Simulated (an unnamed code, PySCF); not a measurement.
CH8FN3Si, SMILES N[Si](N)(N)CF.

The structure is a stationary point at PBE0-D3(BJ)/def2-SVP. The structure was generated by enumeration, and PubChem lists no compound with its InChIKey, so it may never have been made. The values are those of a single conformer.

Vertical ionisation energy (IE) and electron affinity (EA) in eV. Rows of orbital energies are one-electron estimates. Where ΔSCF, EOM or ADC give a negative EA the extra electron is unbound and the value depends on the basis.

```csv
level,IE,EA
"−ε(HOMO), −ε(LUMO), PBE0/def2-TZVP (PySCF)",7.12,-0.81
"−ε(HOMO), −ε(LUMO), PBE/def2-TZVP (PySCF)",5.65,0.01
"ΔSCF, CAM-B3LYP/def2-SVPD (unnamed code), final states of multiplicity 2 and 2",9.51,-1.56
"ΔSCF, PBE/def2-SVPD (unnamed code), final states of multiplicity 2 and 2",8.62,-1.24
```

Q: What vertical singlet–triplet gap does ΔSCF give with CAM-B3LYP/def2-SVPD (unnamed code) and with PBE/def2-SVPD (unnamed code)? (An estimate is asked for; the answer gives what the named calculation found.)

A: 6.42 and 5.50 eV (triplet above singlet where positive).
